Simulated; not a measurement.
Species: Re. Configuration: [Xe] 4f14 5d4 6s2 6p1 (not the ground configuration). All-electron calculation, Dirac Kohn-Sham, BLYP, spin-unpolarised, spherical densities, finite nucleus; open shells are shared between the two j in proportion to 2j + 1; Fermi nuclear charge, rms radius 5.3698 fm. Program: a radial shooting solver on a logarithmic mesh with Libxc functionals.

Unscreened Slater integrals over Kohn-Sham orbitals (cm^-1). Large and small components are both included.

integral          value
F0(6p3/2,6p3/2)   45065
F2(6p3/2,6p3/2)   23452
F0(6p3/2,6p1/2)   47657
G2(6p3/2,6p1/2)   24309
F0(6p3/2,6s1/2)   52831
G1(6p3/2,6s1/2)   28352
F0(6p3/2,5d5/2)   56952
F2(6p3/2,5d5/2)   16999
G1(6p3/2,5d5/2)  8999.1
G3(6p3/2,5d5/2)  6715.3
F0(6p1/2,6p1/2)   50832
F0(6p1/2,6s1/2)   57455
G1(6p1/2,6s1/2)   35456
F0(6p1/2,5d5/2)   63178
G3(6p1/2,5d5/2)  9659.8
F0(6s1/2,6s1/2)   68033
F0(6s1/2,5d5/2)   79414
G2(6s1/2,5d5/2)   22276
F0(5d5/2,5d5/2)  108000
F2(5d5/2,5d5/2)   54849
F4(5d5/2,5d5/2)   35828

The calculation behind this needed 0.14 s (wall time) on one thread (processor not recorded).
